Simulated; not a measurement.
`C[SiH2]CF` → fluoromethane + `C[SiH]` at 600 K and 1 bar (silylene formation by 1,1-elimination).

Gas-phase electronic energies from the program, PBE0-D4/def2-TZVP geometries. CCSD(T)/CBS adds triple-zeta CCSD(T) − MP2 to the extrapolated MP2 energy (def2 sets, frozen cores). This one scheme is used for every species. One conformer a species, not always the lowest.

```json
{"species": "`C[SiH2]CF`", "CCSD(T)/CBS energy (Eh)": "-469.18360", "H − E (kJ/mol)": "276.7", "S (J/(mol·K))": "413.5"}
{"species": "`CF`", "CCSD(T)/CBS energy (Eh)": "-139.63461", "H − E (kJ/mol)": "127.6", "S (J/(mol·K))": "254.6"}
{"species": "`C[SiH]`", "CCSD(T)/CBS energy (Eh)": "-329.46712", "H − E (kJ/mol)": "143.5", "S (J/(mol·K))": "309.3"}
```

H − E and S are ideal-gas, rigid-rotor, harmonic terms from PBE0-D4/def2-TZVP, for one conformer and one mirror image of each species. 1 Eh = 2625.50 kJ/mol, R = 8.31446 J/(mol·K).

Problem. By hand: ΔE, ΔH, ΔS and ΔG.

Solution. ΔE = (-139.63461) + (-329.46712) − (-469.18360) = 0.08187 Eh = 214.9 kJ/mol. Δ(H − E) = 127.6 + 143.5 − 276.7 = -5.6, so ΔH = 209.3 kJ/mol. ΔS = 254.6 + 309.3 − 413.5 = 150.4 J/(mol·K). ΔG = 209.3 − 600 × (150.4)/1000 = 119.1 kJ/mol.

Problem. By hand: the equilibrium constant, and the temperature at which ΔG would vanish if ΔH and ΔS stayed fixed.

Solution. log₁₀ K = −ΔG/(RT ln 10) = -10.4. ΔG = 0 at ΔH/ΔS = 1392 K.

The number of gas molecules changes by +1, which sets the sign of ΔS. A doubt of 5 kJ/mol in ΔE shifts log₁₀ K by 0.4 here. Other conformers and mirror images would add mixing entropy, several J/(mol·K) or more a flexible species. These are equilibria of isolated gas molecules and say nothing of rates. Largest T1 diagnostic: 0.012 (customary marks: 0.02 for closed shells, 0.045 for open ones).

Wall-clock times of runs on species here (5 to 11 atoms): PBE0-D4/def2-TZVP relaxation (3 runs), 4.2 to 26 s each; PBE0-D4/def2-TZVP vibrational analysis (3 runs), 7.5 s to 3.1 min each. They ran on 2 threads of Arm Neoverse V1 (where recorded). Some hosts were shared, so the times are rough. The program was a development build.
